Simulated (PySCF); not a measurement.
C8H12, charge -1, doublet, at a GFN2-xTB geometry (a state made from the parent by changing its charge; the spin is typed, not shown lowest) (in this run its highest filled SCF level lies above zero, so its values depend strongly on the basis, on diffuse functions most of all); PBE0/STO-3G (PySCF).

This input is right and runs as meant.

The PySCF input:
```python
from pyscf import gto, scf, dft

mol = gto.M(
    atom='''
C    -0.690874   -1.745536   -0.185858
C     0.688625   -1.747025   -0.180123
C     1.523753   -0.587811   -0.548798
C     1.520403    0.584525    0.561453
C     0.690874    1.745536    0.185858
C    -0.688625    1.747025    0.180123
C    -1.523753    0.587811    0.548798
C    -1.520403   -0.584525   -0.561453
H    -1.204914   -2.575136    0.295300
H     1.196855   -2.577729    0.305285
H     1.177291   -0.128048   -1.478045
H     2.563467   -0.904128   -0.698020
H     2.559521    0.898598    0.719317
H     1.165235    0.125519    1.487783
H     1.204914    2.575136   -0.295300
H    -1.196855    2.577729   -0.305285
H    -1.177291    0.128048    1.478045
H    -2.563467    0.904128    0.698020
H    -1.165235   -0.125519   -1.487783
H    -2.559521   -0.898598   -0.719317
''',
    basis='sto-3g',
    charge=-1,
    spin=1,
    verbose=4,
)

mf = dft.UKS(mol)
mf.xc = 'pbe0'
mf.kernel()
```

It converges to -307.73875 Eh.

Edit:
```diff
     spin=1,
+    max_memory=4,
 )
```

What does the program do after this edit?

max_memory was typed in GB, but PySCF reads MB. The program accepts it and gives the same energy as the correct input, -307.73875 Eh, so here the slip does no harm.

Edit:
```diff
     charge=-1,
-    spin=1,
+    spin=2,
 )
```

What happens when this is run?

spin was given the multiplicity 2S+1, but PySCF reads 2S. The program stops before any SCF cycle: `RuntimeError: Electron number 61 and spin 2 are not consistent`.

Edit:
```diff
     atom='''
-C    -0.690874   -1.745536   -0.185858
-C     0.688625   -1.747025   -0.180123
-C     1.523753   -0.587811   -0.548798
-C     1.520403    0.584525    0.561453
-C     0.690874    1.745536    0.185858
-C    -0.688625    1.747025    0.180123
-C    -1.523753    0.587811    0.548798
-C    -1.520403   -0.584525   -0.561453
-H    -1.204914   -2.575136    0.295300
-H     1.196855   -2.577729    0.305285
-H     1.177291   -0.128048   -1.478045
-H     2.563467   -0.904128   -0.698020
-H     2.559521    0.898598    0.719317
-H     1.165235    0.125519    1.487783
-H     1.204914    2.575136   -0.295300
-H    -1.196855    2.577729   -0.305285
-H    -1.177291    0.128048    1.478045
-H    -2.563467    0.904128    0.698020
-H    -1.165235   -0.125519   -1.487783
-H    -2.559521   -0.898598   -0.719317
+C    -0.69087412   -1.74553618   -0.18585767
+C     0.68862544   -1.74702532   -0.18012278
+C     1.52375294   -0.58781095   -0.54879789
+C     1.52040289    0.58452485    0.56145313
+C     0.69087412    1.74553618    0.18585767
+C    -0.68862544    1.74702532
+C    -1.52375294    0.58781095    0.54879789
+C    -1.52040289   -0.58452485   -0.56145313
+H    -1.20491430   -2.57513596    0.29530008
+H     1.19685513   -2.57772862    0.30528478
+H     1.17729101   -0.12804771   -1.47804495
+H     2.56346734   -0.90412835   -0.69801976
+H     2.55952115    0.89859820    0.71931718
+H     1.16523511    0.12551900    1.48778336
+H     1.20491430    2.57513596   -0.29530008
+H    -1.19685513    2.57772862   -0.30528478
+H    -1.17729101    0.12804771    1.47804495
+H    -2.56346734    0.90412835    0.69801976
+H    -1.16523511   -0.12551900   -1.48778336
+H    -2.55952115   -0.89859820   -0.71931718
 ''',
```

What happens when this is run?

The z coordinate of atom 6 was lost. The program stops before any SCF cycle: `ValueError: Coordinates error in C    -0.68862544    1.74702532`.

Edit:
```diff
     atom='''
-C    -0.690874   -1.745536   -0.185858
-C     0.688625   -1.747025   -0.180123
-C     1.523753   -0.587811   -0.548798
-C     1.520403    0.584525    0.561453
-C     0.690874    1.745536    0.185858
-C    -0.688625    1.747025    0.180123
-C    -1.523753    0.587811    0.548798
-C    -1.520403   -0.584525   -0.561453
-H    -1.204914   -2.575136    0.295300
-H     1.196855   -2.577729    0.305285
-H     1.177291   -0.128048   -1.478045
-H     2.563467   -0.904128   -0.698020
-H     2.559521    0.898598    0.719317
-H     1.165235    0.125519    1.487783
-H     1.204914    2.575136   -0.295300
-H    -1.196855    2.577729   -0.305285
-H    -1.177291    0.128048    1.478045
-H    -2.563467    0.904128    0.698020
-H    -1.165235   -0.125519   -1.487783
-H    -2.559521   -0.898598   -0.719317
+C    -1.30556287   -3.29858532   -0.35122009
+C     1.30131348   -3.30139939   -0.34038272
+C     2.87947574   -1.11080171   -1.03707771
+C     2.87314506    1.10459188    1.06099265
+C     1.30556287    3.29858532    0.35122009
+C    -1.30131348    3.30139939    0.34038272
+C    -2.87947574    1.11080171    1.03707771
+C    -2.87314506   -1.10459188   -1.06099265
+H    -2.27695803   -4.86630170    0.55803628
+H     2.26172841   -4.87120112    0.57690462
+H     2.22475758   -0.24197510   -2.79310016
+H     4.84425120   -1.70855496   -1.31906618
+H     4.83679398    1.69810449    1.35931247
+H     2.20197523    0.23719653    2.81150308
+H     2.27695803    4.86630170   -0.55803628
+H    -2.26172841    4.87120112   -0.57690462
+H    -2.22475758    0.24197510    2.79310016
+H    -4.84425120    1.70855496    1.31906618
+H    -2.20197523   -0.23719653   -2.81150308
+H    -4.83679398   -1.69810449   -1.35931247
 ''',
```

Predict the outcome of the edited job.

Coordinates in bohr were typed where the program reads ångström. The run doesn't converge: `SCF not converged.`.
